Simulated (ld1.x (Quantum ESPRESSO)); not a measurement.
## Pseudopotential generation for zinc (Zn): RRKJ, LDA (PZ), fully relativistic.

zinc, norm-conserving RRKJ (Kleinman–Bylander form), made with ld1.x (Quantum ESPRESSO) 7.5 (LDA (PZ), fully relativistic). Core [Ar], reference 3d10 4s1 4p0 (charge +1). Waves: 4s (bound): rc 1.45 bohr; 4p (bound, empty): rc 2.85 bohr; 3d (bound): rc 1.50 bohr. Local part: the d channel. Core correction: none. rho0 = 0.02.

Open shells are filled in proportion to 2j + 1 (rel_dist='average').

All-electron outer shells of the reference configuration (LDA (PZ), scalar-relativistic, ld1.x):

```json
{"shell": "3p", "level (eV)": "-93.02", "outermost node (bohr)": "0.25", "outermost maximum (bohr)": "0.59"}
{"shell": "3d", "level (eV)": "-20.12", "outermost node (bohr)": "–", "outermost maximum (bohr)": "0.56"}
{"shell": "4s", "level (eV)": "-14.35", "outermost node (bohr)": "0.85", "outermost maximum (bohr)": "1.99"}
{"shell": "4p", "level (eV)": "-8.00", "outermost node (bohr)": "0.92", "outermost maximum (bohr)": "2.52"}
```

**Question.** Does this generation succeed?

**Answer.** No. ld1.x (Quantum ESPRESSO) 7.5 stopped with "compute_chi: n is too large": the Bessel-function wave could not be built (negative determinant in compute_phi), and the routine for χ then failed on it.

The run behind this lasted 0.11 s of wall time on one thread (processor not recorded).
